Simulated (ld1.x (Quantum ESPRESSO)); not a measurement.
The numbers below are computed, except where a source is named.
**Pseudopotentials across the periodic table**

Generated with ld1.x 7.5 (TM, RRKJ, ultrasoft, PAW), atompaw 4.2 or ONCVPSP 4.0.1. The cutoff is in Ry: for ld1.x and atompaw files where the sum of valence levels is converged to 10 mRy in a Bessel basis, for ONCV files where the hardest occupied wave has 1 mHa per electron of residual kinetic energy. The error is the largest all-electron minus pseudo excitation energy over each file’s own four to seven test configurations (ionisations up to +4, promotions, holes and added fractions of an electron), all of which were solved. The labels leave out finer settings (local radius, basis sizes, second energies), which also bear on the numbers. Spin-polarised tests are not counted. The rows are a selection from randomly drawn settings: files with unsolved tests, undetermined cutoffs or missed reference levels are left out.

```csv
element,potential,cutoff (Ry),largest error (meV),bound ghosts
B,"TM, Wu–Cohen, non-relativistic, rc 1.20/1.95/1.80 (spd), local s, core correction yes, reference 2s1 2p0",21,+112,none
N,"TM, PBEsol, scalar-relativistic, rc 1.05/1.10/1.10 (spd), local s, core correction no, reference 2s2 2p2",90,+502,none
Cr,"TM semilocal, PBE, scalar-relativistic, rc 2.00/3.85/1.05 (spd), local s, core correction no, reference 3d5 4s1 4p0",160,-109,none
Se,"TM semilocal, PBE, scalar-relativistic, rc 1.20/1.45/1.20 (spd), local d, core correction yes, reference 4s2 4p3.5",90,-106,none
In,"RRKJ, PBE, non-relativistic, rc 1.80/3.00/2.85 (spd), local s, core correction yes, reference 5s2 5p1",21,-152,none
Sn,"TM, LDA (PZ), scalar-relativistic, rc 1.80/1.90/1.65 (spd), local s, core correction yes, reference 4d10 5s2 5p1.5",80,-307,none
Lu,"TM semilocal, LDA (PZ), scalar-relativistic, rc 3.05/2.60/2.40/1.25 (spdf), local s, core correction no, reference 4f14 5d1 6s1.75 6p0.25",300,-1032,none
At,"TM, LDA (PZ), scalar-relativistic, rc 1.40/1.65/1.90/1.85 (spdf), local s, core correction no, reference 5d10 6s1.5 6p5.5",100,+25,none
```

Fill in the row for Be: PAW, LDA (PZ), scalar-relativistic, rc 0.70/3.05 (sp), local smoothed, core correction no, reference 1s2 2s2 2p0.

cutoff 120 Ry, largest error -85 meV, bound ghosts: none.

Fill in the row for O: PAW, PBEsol, non-relativistic, rc 0.65/1.25/1.30 (spd), local smoothed, core correction yes, reference 2s2 2p4.

cutoff 80 Ry, largest error -8.3 meV, bound ghosts: none.

Cost: 10 timed runs behind this took 1.4 to 4.2 s of wall time each (median 1.7 s), on one thread (processor not recorded).
